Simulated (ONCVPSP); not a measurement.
# How hard is this hydrogen (H) ONCV potential?

ONCVPSP 4.0.1 input, shortened (lines: element, Z, core and valence counts, functional; n l f; lmax; l rc ep ncon nbas qcut; lloc lpopt rc5 dvloc0; l nproj debl; icmod fcfact rcfact), PBEsol, scalar-relativistic:

```
  H 1.00    0    1  -116133      upf
    1    0    1.00
    1
    0    1.25    0.00    5    8    8.20
    1    1.25    0.04    3    6    5.60
    0    5    1.25    0.00
    0    0    1.30
    1    2    3.20
    0    0.00    0.00
```

Q: For each optimised wave give the share of its norm inside rc, the residual kinetic energy above qcut (Ha) and the cutoffs (Ha) for errors of 10, 1, 0.1 and 0.01 mHa per electron.

A:

| wave | norm inside rc | residual KE | 10 mHa | 1 mHa | 0.1 mHa | 0.01 mHa |
| --- | --- | --- | --- | --- | --- | --- |
| 1s | 0.409 | 6.5e-06 | 8.5 | 17.3 | 25.3 | 32.2 |
| p projector 1 | 0.003 | 2.9e-07 | 0.3 | 1.0 | 3.0 | 7.1 |
| p projector 2 | 0.125 | 2.9e-04 | 6.7 | 11.3 | 18.1 | 38.1 |

The occupied waves need 17 Ha and 25 Ha for 1 and 0.1 mHa. Rows with under 1 % of the norm inside rc give no meaningful cutoff.

Cost: the ONCVPSP run behind this took 1.3 s of wall time on one thread (processor not recorded).
